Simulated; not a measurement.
Species: Pa1.625+. Configuration: [Rn] 5f2 7s1.375 (fractional occupations, a model configuration).

Calculated with a radial shooting solver on a logarithmic mesh with Libxc functionals: Dirac Kohn-Sham, PBE, spin-unpolarised, spherical densities, finite nucleus; open shells are shared between the two j in proportion to 2j + 1; Fermi nuclear charge, rms radius 5.6995 fm.

Energy parts (eV):
total: -742488.00
kinetic: 902866.58
electron-nucleus: -1909212.08
Hartree: 276607.33
exchange-correlation: -12749.82

Orbitals (lengths in bohr, moments of r in powers of bohr):
orbital      occ.  eigenvalue (eV)   <1/r>
1s1/2           2        -112640.5   120.1
2s1/2           2        -20960.51   30.30
2p1/2           2        -20224.17   30.28
2p3/2           4        -16599.21   22.50
3s1/2           2        -5279.152   11.04
3p1/2           2        -4940.093   10.96
3p3/2           4        -4107.386   8.903
3d3/2           4        -3560.984   8.806
3d5/2           6        -3391.003   8.386
4s1/2           2        -1343.278   4.730
4p1/2           2        -1190.185   4.623
4p3/2           4        -974.3514   3.916
4d3/2           4        -727.9249   3.735
4d5/2           6        -688.0966   3.588
4f5/2           6        -364.5840   3.315
4f7/2           8        -354.3177   3.260
5s1/2           2        -304.4131   2.087
5p1/2           2        -245.4578   1.976
5p3/2           4        -195.2673   1.716
5d3/2           4        -108.6638   1.491
5d5/2           6        -101.2611   1.436
6s1/2           2         -56.9654  0.8798
6p1/2           2         -40.0372  0.7792
6p3/2           4         -31.7454  0.6743
5f5/2    0.857143         -14.0993  0.8841
5f7/2     1.14286         -13.3701  0.8607
7s1/2       1.375         -13.2003  0.3487

The highest occupied level is 7s1/2 at -13.200 eV. The density falls to 0.001 e/bohr^3 at r = 4.70 bohr.

The run behind this took 0.22 s (wall time) on one thread (processor not recorded).
